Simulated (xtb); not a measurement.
C$_{2}$HO$_{2}$ (SMILES O=[C-]C=O), charge -1, singlet, from a rough starting geometry.

Here is a job for xtb.
```
$ xtb mol.xyz --gfn 2 --chrg -1 --opt vtight --json

# file mol.xyz
5

C     -0.18516442     1.02750909    -0.04299742
C     -0.21782089    -0.49708073     0.00405989
O      0.83979598     1.64563812    -0.00862427
O     -1.23348755    -1.11300275    -0.01363227
H      0.82202798    -0.98475377     0.02228781
```

What does this run give for the HOMO-LUMO gap, total energy at the end of the optimisation?


| Quantity | Result |
|---|---|
| HOMO-LUMO gap | 1.73 eV |
| total energy at the end of the optimisation | -13.0517 Eh |
